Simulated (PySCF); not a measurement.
Löwdin shares of the frontier orbitals

Compound: C₄H₁₂BP.
Cartesian coordinates in Å at the PBE0-D3(BJ)/def2-SVP level; atoms count from 1:
```
atom  x, y, z in Å
B1    -2.1248    1.4473   -0.5507
P2    -0.7265    0.4591    0.2860
C3    -1.1755   -1.2336    0.7837
C4     0.8023    0.3078   -0.7273
C5     1.8941   -0.4912   -0.0959
C6     2.9533    0.0292    0.5270
H7    -1.6395    2.5386   -0.8148
H8    -2.3949    0.7746   -1.5393
H9    -3.0259    1.4870    0.2757
H10   -0.2116    1.0047    1.4902
H11   -0.3500   -1.7527    1.2897
H12   -1.4761   -1.7939   -0.1137
H13   -2.0427   -1.1774    1.4569
H14    0.4756   -0.1236   -1.6883
H15    1.1169    1.3431   -0.9331
H16    1.7910   -1.5818   -0.1434
H17    3.7118   -0.6097    0.9859
H18    3.1047    1.1116    0.5941
```

The calculation used TDDFT CAM-B3LYP/def2-SVPD, vertical, gas phase, core orbitals frozen in the response in PySCF.

Kohn–Sham orbitals with the atoms that hold most of them (Löwdin shares over 4%, at most four atoms; ? is withheld):

| orbital | ε (eV) | atoms |
| --- | --- | --- |
| HOMO-3 | -9.98 | B1 21%, C5 15%, P2 14%, H9 13% |
| HOMO-2 | -9.61 | B1 40%, H8 28%, P2 12%, H9 11% |
| HOMO-1 | -9.59 | B1 40%, H7 32%, P2 10%, C3 6% |
| HOMO | ? | ? |
| LUMO | 0.56 | C6 30%, C5 28%, C4 7%, H18 6% |
| LUMO+1 | 1.03 | C3 14%, C6 12%, C5 10%, P2 8% |
| LUMO+2 | 1.48 | H18 12%, C6 11%, H10 11%, C3 11% |

(1) Give the leading atoms of the HOMO.

(2) What is the HOMO energy, and the HOMO–LUMO gap?

## Answers

(1) C6 (bonded to C and 2 H) 25%; C5 (bonded to 2 C and H) 22%; B1 (bonded to P and 3 H) 13%; P2 (bonded to B, 2 C and H) 12%. By element: carbon 47% or more, boron 13%, phosphorus 12%.

(2) ε(HOMO) = -9.03 eV; the gap is 9.59 eV (0.3526 hartree).

**Question.** How does S1 compare with the orbital gap of 9.59 eV?

**Answer.** S1 is at 6.91 eV (f = 0.459), 2.69 eV below the gap, made of HOMO→LUMO (92%). 

**Question.** One configuration dominates each of S1 and S2. Which, and how do the shares of the two leading atoms of either orbital change from the occupied to the empty one?

**Answer.** 
- S1 (6.91 eV, f 0.459), HOMO→LUMO (92%): C6 25% → 30%, C5 22% → 28%
- S2 (7.19 eV, f 0.0094), HOMO→LUMO+1 (79%): C6 25% → 12%, C5 22% → 10%, C3 at most 13% → 14%

One conformer stands for the species.

The TDDFT CAM-B3LYP/def2-SVPD run behind this (18 atoms in its input) took 4.3 min on one thread of Arm Neoverse V1, with a peak memory of 1.1 GiB. The host was shared with other jobs, which can slow a run.
